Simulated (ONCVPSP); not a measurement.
## Building the ONCV potential for hafnium (Hf) (PBE, scalar-relativistic).

| Quantity | Value |
| --- | --- |
| Element | hafnium (Hf) |
| Generator | ONCVPSP 4.0.1 |
| Type | optimised norm-conserving Vanderbilt (ONCV) |
| Functional | PBE |
| Relativity | scalar-relativistic |
| Frozen core | [Kr] 4d10 4f14 |
| Valence charge | 12 |
| Reference configuration | 5s2 5p6 5d2 6s2 |
| Partial waves | 5s+6s: rc 1.45 bohr, ncon 5, nbas 9, qcut 8.7 1/bohr, 3 projectors, debl 2.6 Ha; 5p: rc 2.10 bohr, ncon 3, nbas 7, qcut 6.5 1/bohr, 1 projector; 5d: rc 3.30 bohr, ncon 5, nbas 9, qcut 4.5 1/bohr, 2 projectors, debl 1.2 Ha |
| Local potential | polynomial inside 1.25 bohr (lpopt 5, dvloc0 4 Ha) |
| Core correction | Teter function, fcfact 4.5, rcfact 1.75 |

Question: Does the generator finish with these settings?

Answer: No. ONCVPSP 4.0.1 stopped with "ERROR pspot: first pseudo wave function has node, program will stop": the optimised pseudo-wave of the first projector has a node, so the radial equation cannot be inverted for a potential. It happened in the s channel.

Timing: the ONCVPSP run behind this lasted 0.31 s of wall time on one thread (processor not recorded).
